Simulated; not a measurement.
All-electron atom: Pa I in [Rn] 5f2 6d1 7s2. All-electron calculation, scalar-relativistic Kohn-Sham, PBEsol, spin-unpolarised, spherical densities, finite nucleus; Fermi nuclear charge, rms radius 5.6995 fm. Program: a radial shooting solver on a logarithmic mesh with Libxc functionals.

Normalised radial functions P(r) = r R(r), r in bohr:

| r | 5d | 5f |
|---|---|---|
| 0.002728 | 0.0003 | 0.0000 |
| 0.003201 | 0.0005 | 0.0000 |
| 0.003757 | 0.0008 | 0.0000 |
| 0.004409 | 0.0012 | 0.0000 |
| 0.005173 | 0.0018 | 0.0000 |
| 0.006071 | 0.0028 | 0.0000 |
| 0.007124 | 0.0042 | 0.0000 |
| 0.008361 | 0.0064 | 0.0001 |
| 0.009811 | 0.0096 | 0.0001 |
| 0.01151 | 0.0144 | 0.0002 |
| 0.01351 | 0.0213 | 0.0003 |
| 0.01586 | 0.0314 | 0.0005 |
| 0.01861 | 0.0456 | 0.0009 |
| 0.02184 | 0.0655 | 0.0016 |
| 0.02562 | 0.0927 | 0.0027 |
| 0.03007 | 0.1286 | 0.0047 |
| 0.03529 | 0.1746 | 0.0079 |
| 0.04141 | 0.2307 | 0.0130 |
| 0.0486 | 0.2952 | 0.0211 |
| 0.05703 | 0.3630 | 0.0335 |
| 0.06692 | 0.4248 | 0.0519 |
| 0.07853 | 0.4664 | 0.0782 |
| 0.0929 | 0.4686 | 0.1161 |
| 0.109 | 0.4112 | 0.1629 |
| 0.1279 | 0.2819 | 0.2191 |
| 0.1501 | 0.0807 | 0.2805 |
| 0.1762 | -0.1705 | 0.3393 |
| 0.2068 | -0.4248 | 0.3834 |
| 0.2426 | -0.6161 | 0.3985 |
| 0.2847 | -0.6760 | 0.3701 |
| 0.3341 | -0.5588 | 0.2887 |
| 0.3921 | -0.2636 | 0.1524 |
| 0.4601 | 0.1571 | -0.0298 |
| 0.54 | 0.6084 | -0.2391 |
| 0.6337 | 0.9824 | -0.4490 |
| 0.7436 | 1.1933 | -0.6308 |
| 0.8727 | 1.2090 | -0.7606 |
| 1.024 | 1.0580 | -0.8258 |
| 1.202 | 0.8112 | -0.8274 |
| 1.41 | 0.5471 | -0.7760 |
| 1.655 | 0.3235 | -0.6871 |
| 1.942 | 0.1662 | -0.5774 |
| 2.279 | 0.0732 | -0.4624 |
| 2.675 | 0.0271 | -0.3547 |
| 3.139 | 0.0083 | -0.2621 |
| 3.683 | 0.0020 | -0.1873 |
| 4.322 | 0.0004 | -0.1291 |
| 5.072 | 0.0001 | -0.0850 |
| 5.952 | 0.0000 | -0.0527 |
| 6.985 | 0.0000 | -0.0305 |
| 8.197 | 0.0000 | -0.0165 |
| 9.619 | 0.0000 | -0.0082 |
| 11.29 | 0.0000 | -0.0036 |
| 13.25 | 0.0000 | -0.0014 |

5d: eigenvalue -93.095 eV, 2 radial nodes at r = 0.158, 0.435 bohr, <r> = 0.907 bohr, 90 % of the charge inside 1.32 bohr. 5f: eigenvalue -2.385 eV, 1 radial node at r = 0.449 bohr, <r> = 1.61 bohr, 90 % of the charge inside 2.69 bohr.

Timing: the run behind this took 0.24 s of wall time on one thread (processor not recorded).
